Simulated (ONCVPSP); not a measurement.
# Cutoff test, bismuth, ONCV

```json
{"Element": "bismuth", "Generator": "ONCVPSP 4.0.1", "Type": "optimised norm-conserving Vanderbilt (ONCV)", "Functional": "Wu-Cohen", "Relativity": "scalar-relativistic", "Frozen core": "[Kr] 4d10 4f14", "Valence charge": "23", "Reference configuration": "5s2 5p6 5d10 6s2 6p3", "Partial waves": "5s+6s: rc 1.30 bohr, ncon 4, nbas 7, qcut 9.9 1/bohr, 2 projectors; 5p+6p: rc 1.45 bohr, ncon 4, nbas 8, qcut 8 1/bohr, 2 projectors; 5d: rc 1.30 bohr, ncon 3, nbas 8, qcut 9.9 1/bohr, 3 projectors, debl 0.7 Ha", "Local potential": "polynomial inside 1.00 bohr (lpopt 5, dvloc0 -1 Ha)", "Core correction": "none"}
```

In the d channel the program set the typed energies aside and used -0.993, 0.250, 0.950 Ha.

For each optimised wave give the share of its norm inside rc, the residual kinetic energy above qcut (Ha) and the cutoffs (Ha) for errors of 10, 1, 0.1 and 0.01 mHa per electron.

```tsv
wave	norm inside rc	residual KE	10 mHa	1 mHa	0.1 mHa	0.01 mHa
5s	0.949	3.9e-06	30.4	37.3	42.3	47.4
6s	0.086	9.1e-06	28.6	37.0	43.1	49.1
5p	0.932	3.4e-05	14.9	18.2	27.2	82.8
6p	0.044	3.6e-05	12.0	15.8	27.8	53.8
5d	0.620	1.9e-06	21.3	26.4	30.4	36.7
d projector 2	0.038	2.2e-07	15.5	21.7	26.8	30.9
d projector 3	0.041	4.3e-07	16.9	22.9	27.8	31.8
```

The occupied waves need 37 Ha and 43 Ha for 1 and 0.1 mHa.

The ONCVPSP run behind this needed 4.6 s (wall time) on one thread (processor not recorded).
